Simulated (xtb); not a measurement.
Species: C5H8O2 with the pieces (SMILES) CC(=O)CC(C)=O (charge 0, multiplicity 1).

Method: GFN2-xTB (xtb).

```
xtb start.xyz --ohess tight --gfn 2 --chrg 0 --uhf 0 --iterations 400

# start.xyz
15

C     -2.081500    -0.643600     0.345100
C     -0.758900    -0.220200     0.907100
O     -0.205500    -0.759000     1.829600
C     -0.106200     0.931000     0.148400
C      0.758700     0.252300    -0.907400
C      2.156500    -0.036000    -0.451400
O      0.312300    -0.065300    -1.978100
H     -2.439900    -1.541200     0.842200
H     -2.807500     0.155700     0.472300
H     -1.963600    -0.828700    -0.721300
H     -0.861800     1.545900    -0.335700
H      0.510400     1.514200     0.828300
H      2.688600    -0.624000    -1.193600
H      2.688200     0.896000    -0.277300
H      2.110200    -0.576900     0.491800
```

Output:

```
[...]
SCC accuracy         :   0.30000
Hessian scale factor :   1.00000
frozen atoms in %    :   0.00000    0
RMS gradient         :   0.00028
estimated CPU  time      0.01 min
estimated wall time      0.01 min

writing file <hessian>.

 projected vibrational frequencies (cm⁻¹)
eigval :       -0.00    -0.00    -0.00     0.00     0.00     0.00
eigval :       44.06    65.99   136.36   165.51   167.10   326.66
eigval :      417.94   484.54   497.78   532.73   608.83   832.44
eigval :      858.06   925.22   961.33   964.48  1019.07  1054.04
eigval :     1103.22  1146.94  1198.61  1209.48  1367.70  1368.27
eigval :     1429.44  1445.47  1449.31  1451.44  1453.19  1762.09
eigval :     1786.41  3017.54  3018.66  3020.22  3024.59  3026.69
eigval :     3033.05  3058.02  3058.71
           -------------------------------------------------
          |                Property Printout                |
           -------------------------------------------------

    * Orbital Energies and Occupations

         #    Occupation            Energy/Eh            Energy/eV
      -------------------------------------------------------------
         1        2.0000           -0.7263245             -19.7643
       ...           ...                  ...                  ...
         8        2.0000           -0.5686188             -15.4729
         9        2.0000           -0.5605638             -15.2537
        10        2.0000           -0.5448321             -14.8256
        11        2.0000           -0.5328027             -14.4983
        12        2.0000           -0.5323297             -14.4854
        13        2.0000           -0.5173528             -14.0779
        14        2.0000           -0.4901419             -13.3374
        15        2.0000           -0.4845797             -13.1861
        16        2.0000           -0.4840408             -13.1714
        17        2.0000           -0.4814895             -13.1020
        18        2.0000           -0.4748544             -12.9214
        19        2.0000           -0.4180777             -11.3765
        20        2.0000           -0.4077066             -11.0943 (HOMO)
        21                         -0.2771979              -7.5429 (LUMO)
        22                         -0.2419613              -6.5841
        23                          0.0737545               2.0070
        24                          0.0741640               2.0181
        25                          0.1373154               3.7365
        26                          0.1396731               3.8007
        27                          0.1543603               4.2004
        28                          0.1710280               4.6539
        29                          0.1825685               4.9679
        30                          0.1907109               5.1895
        31                          0.2060033               5.6056
       ...                                ...                  ...
        36                          0.6366271              17.3235
      -------------------------------------------------------------
                  HL-Gap            0.1305087 Eh            3.5513 eV
             Fermi-level           -0.3424522 Eh           -9.3186 eV

     #   Z          covCN         q      C6AA      α(0)
     1   6 C        3.754    -0.143    23.306     6.884
     2   6 C        2.822     0.251    22.799     7.824
     3   8 O        0.857    -0.354    20.782     6.112
     4   6 C        3.806    -0.119    22.762     6.792
     5   6 C        2.822     0.251    22.799     7.824
     6   6 C        3.754    -0.143    23.308     6.884
     7   8 O        0.857    -0.354    20.780     6.112
     8   1 H        0.925     0.071     2.069     2.250
     9   1 H        0.925     0.075     2.036     2.231
    10   1 H        0.925     0.084     1.935     2.175
    11   1 H        0.925     0.075     2.036     2.231
    12   1 H        0.925     0.075     2.034     2.230
    13   1 H        0.925     0.071     2.070     2.250
    14   1 H        0.925     0.075     2.035     2.231
    15   1 H        0.925     0.085     1.933     2.174

 Mol. C6AA /au·bohr⁶  :       1965.264819
 Mol. C8AA /au·bohr⁸  :      43620.374623
 Mol. α(0) /au        :         66.203665

Wiberg/Mayer (AO) data.
largest (>0.10) Wiberg bond orders for each atom

 ---------------------------------------------------------------------------
     #   Z sym  total        # sym  WBO       # sym  WBO       # sym  WBO
 ---------------------------------------------------------------------------
     1   6 C    3.993 --     2 C    1.016     8 H    0.981    10 H    0.957
                             9 H    0.954
     2   6 C    3.923 --     3 O    1.856     1 C    1.016     4 C    0.952
     3   8 O    2.093 --     2 C    1.856
     4   6 C    3.993 --    11 H    0.964    12 H    0.964     2 C    0.952
                             5 C    0.952
     5   6 C    3.923 --     7 O    1.856     6 C    1.016     4 C    0.952
     6   6 C    3.993 --     5 C    1.016    13 H    0.981    15 H    0.957
                            14 H    0.954
     7   8 O    2.093 --     5 C    1.856
     8   1 H    0.995 --     1 C    0.981
     9   1 H    0.994 --     1 C    0.954
    10   1 H    0.993 --     1 C    0.957
    11   1 H    0.994 --     4 C    0.964
    12   1 H    0.994 --     4 C    0.964
    13   1 H    0.995 --     6 C    0.981
    14   1 H    0.994 --     6 C    0.954
    15   1 H    0.993 --     6 C    0.957
 ---------------------------------------------------------------------------

Topologies differ in total number of bonds
Writing topology from bond orders to xtbtopo.mol

molecular dipole:
                 x           y           z       tot (Debye)
 q only:       -0.065       0.554       0.094
   full:       -0.083       0.704       0.120       1.827
molecular quadrupole (traceless):
                xx          xy          yy          xz          yz          zz
 q only:        9.184       0.826       1.685      -0.043       2.117     -10.869
  q+dip:       10.324       0.882       2.670      -0.308       2.618     -12.995
   full:       10.050       0.875       3.255      -0.848       2.709     -13.304

           -------------------------------------------------
          |                Geometry Summary                 |
           -------------------------------------------------

      molecular mass/u    :      100.1160153
   center of mass at/Å    :        0.0097160      -0.0782983      -0.0138766
  moments of inertia/u·Å² :        0.1234513E+03   0.2446087E+03   0.3134512E+03
rotational constants/cm⁻¹ :        0.1365529E+00   0.6891673E-01   0.5378072E-01

 * 10 selected distances

     #   Z          #   Z                                           value/Å
     2   6 C        3   8 O                                       1.2032530
     5   6 C        7   8 O                                       1.2032603 (max)
     1   6 C        8   1 H                                       1.0867247
     1   6 C        9   1 H                                       1.0885903
     1   6 C       10   1 H                                       1.0889456
     4   6 C       11   1 H                                       1.0881668
     4   6 C       12   1 H                                       1.0881710
     6   6 C       13   1 H                                       1.0866492 (min)
     6   6 C       14   1 H                                       1.0886009
     6   6 C       15   1 H                                       1.0889061

 * 2 distinct bonds (by element types)

   Z      Z             #   av. dist./Å        max./Å        min./Å
   1 H    6 C           8     1.0880943     1.0889456     1.0866492
   6 C    8 O           2     1.2032566     1.2032603     1.2032530

           -------------------------------------------------
          |               Frequency Printout                |
           -------------------------------------------------
 projected vibrational frequencies (cm⁻¹)
eigval :       -0.00    -0.00    -0.00     0.00     0.00     0.00
eigval :       44.06    65.99   136.36   165.51   167.10   326.66
eigval :      417.94   484.54   497.78   532.73   608.83   832.44
eigval :      858.06   925.22   961.33   964.48  1019.07  1054.04
eigval :     1103.22  1146.94  1198.61  1209.48  1367.70  1368.27
eigval :     1429.44  1445.47  1449.31  1451.44  1453.19  1762.09
eigval :     1786.41  3017.54  3018.66  3020.22  3024.59  3026.69
eigval :     3033.05  3058.02  3058.71
 reduced masses (amu)
   1: 12.02   2: 10.87   3: 13.15   4: 12.53   5: 12.30   6: 11.68   7: 11.30   8: 12.20
   9: 11.49  10:  1.84  11:  1.42  12: 10.17  13:  7.39  14: 12.01  15:  9.78  16:  9.96
  17:  8.99  18:  9.95  19:  9.81  20:  6.48  21:  5.33  22:  4.60  23:  6.48  24:  6.62
  25:  3.53  26:  9.71  27:  4.03  28:  8.74  29:  3.21  30:  3.33  31:  2.17  32:  1.75
  33:  1.76  34:  1.59  35:  1.68  36: 13.35  37: 13.31  38:  1.63  39:  1.95  40:  1.78
Molecule has the following symmetry elements: (C2)
It seems to be the C2 point group
  41:  1.56  42:  1.41  43:  1.90  44:  1.80  45:  1.80
 IR intensities (km·mol⁻¹)
   1:  0.27   2:  0.34   3:  0.35   4:  0.03   5:  0.46   6:  0.29   7: 12.29   8:  9.55
   9:  0.92  10:  0.72  11:  1.42  12:  1.40  13:  1.62  14: 10.64  15:  0.90  16: 29.79
  17:  0.12  18:  0.53  19: 20.97  20: 30.83  21:  1.60  22:  2.06  23: 18.74  24: 10.01
  25:  3.78  26:448.12  27: 86.16  28: 59.29  29: 90.79  30:  1.75  31: 12.14  32: 11.84
  33: 13.15  34: 15.53  35:  0.59  36:682.38  37: 48.26  38:  0.01  39:  1.87  40:  7.27
  41:  0.31  42:  2.68  43: 15.61  44: 11.04  45: 10.77
 Raman intensities (Ä⁴*amu⁻¹)
   1:  0.00   2:  0.00   3:  0.00   4:  0.00   5:  0.00   6:  0.00   7:  0.00   8:  0.00
   9:  0.00  10:  0.00  11:  0.00  12:  0.00  13:  0.00  14:  0.00  15:  0.00  16:  0.00
  17:  0.00  18:  0.00  19:  0.00  20:  0.00  21:  0.00  22:  0.00  23:  0.00  24:  0.00
  25:  0.00  26:  0.00  27:  0.00  28:  0.00  29:  0.00  30:  0.00  31:  0.00  32:  0.00
  33:  0.00  34:  0.00  35:  0.00  36:  0.00  37:  0.00  38:  0.00  39:  0.00  40:  0.00
  41:  0.00  42:  0.00  43:  0.00  44:  0.00  45:  0.00
 output can be read by thermo (or use thermo option).
 writing <g98.out> molden fake output.
 recommended (thermochemical) frequency scaling factor: 1.0
           -------------------------------------------------
          |             Thermodynamic Functions             |
           -------------------------------------------------

c2  symmetry found (for desy threshold:  0.10E+00) used in thermo

          ...................................................
          :                      SETUP                      :
          :.................................................:
          :  # frequencies                          39      :
          :  # imaginary freq.                       0      :
          :  linear?                             false      :
          :  only rotor calc.                    false      :
          :  symmetry                               c2      :
          :  rotational number                       2      :
          :  scaling factor                  1.0000000      :
          :  rotor cutoff                   50.0000000 cm⁻¹ :
          :  imag. cutoff                  -20.0000000 cm⁻¹ :
          :.................................................:

    mode    ω/cm⁻¹     T·S(HO)/kcal·mol⁻¹    T·S(FR)/kcal·mol⁻¹   T·S(vib)
   ------------------------------------------------------------------------
       1     44.06    -1.51095 ( 37.61%)    -1.09354 ( 62.39%)    -1.25053
       2     65.99    -1.27292 ( 75.22%)    -0.97400 ( 24.78%)    -1.19884
       3    136.36    -0.85103 ( 98.22%)    -0.75919 (  1.78%)    -0.84940
       4    165.51    -0.74116 ( 99.17%)    -0.70181 (  0.83%)    -0.74083
       5    167.10    -0.73579 ( 99.20%)    -0.69898 (  0.80%)    -0.73549
   ------------------------------------------------------------------------

   temp. (K)  partition function   enthalpy   heat capacity  entropy
                                   cal/mol     cal/K/mol   cal/K/mol   J/K/mol
 298.15  VIB   292.                 3454.815     21.343     21.739
         ROT  0.118E+06              888.752      2.981     26.181
         INT  0.343E+08             4343.567     24.324     47.920
         TR   0.969E+27             1481.254      4.968     39.703
         TOT                        5824.8209    29.2918    87.6237   366.6174

       T/K    H(0)-H(T)+PV         H(T)/Eh          T*S/Eh         G(T)/Eh
   ------------------------------------------------------------------------
    298.15    0.928244E-02    0.128866E+00    0.416328E-01    0.872334E-01
   ------------------------------------------------------------------------

         :::::::::::::::::::::::::::::::::::::::::::::::::::::
         ::                  THERMODYNAMIC                  ::
         :::::::::::::::::::::::::::::::::::::::::::::::::::::
         :: total free energy         -22.811563009077 Eh   ::
         ::.................................................::
         :: total energy              -22.898796421273 Eh   ::
         :: zero point energy           0.119583801637 Eh   ::
         :: G(RRHO) w/o ZPVE           -0.032350389441 Eh   ::
         :: G(RRHO) contrib.            0.087233412196 Eh   ::
         :::::::::::::::::::::::::::::::::::::::::::::::::::::

optimized geometry written to: xtbopt.xyz

           -------------------------------------------------
          | TOTAL ENERGY              -22.898796421273 Eh   |
          | TOTAL ENTHALPY            -22.769930176604 Eh   |
          | TOTAL FREE ENERGY         -22.811563009077 Eh   |
          | GRADIENT NORM               0.000282743784 Eh/α |
          | HOMO-LUMO GAP               3.551321731016 eV   |
           -------------------------------------------------

------------------------------------------------------------------------
```

Cost: around 0.8 core-seconds (rough).
